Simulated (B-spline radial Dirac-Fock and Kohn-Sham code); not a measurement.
Characteristic X-ray lines: Rn⁴⁵⁺

System: radon as Rn⁴⁵⁺ in the configuration 1s2 2s2 2p6 3s2 3p6 3d10 4s2 4p6 4d5.

The computed values come from a radial B-spline solver: ΔSCF Dirac-Fock with Breit, self-energy and vacuum polarisation, finite nucleus, configuration average. A line energy is the difference of two single-hole energies; the list is a selection of electric-dipole transitions between resolved j subshells. Electron correlation is not included.

```
 line  energy (eV)  wavelength (Å)
 Kβ2'      97965.4         0.12656
Kβ2''      97765.4         0.12682
  Kβ1      94929.8         0.13061
  Kβ3      94292.3         0.13149
  Kα1      83781.0         0.14799
  Kα2      81061.0         0.15295
  Lγ3      17627.9         0.70334
  Lγ2      17428.0         0.71141
  Lγ5      16556.7         0.74885
  Lβ3      14592.3         0.84965
  Lβ1      14374.4         0.86253
  Lβ4      13954.9         0.88847
```
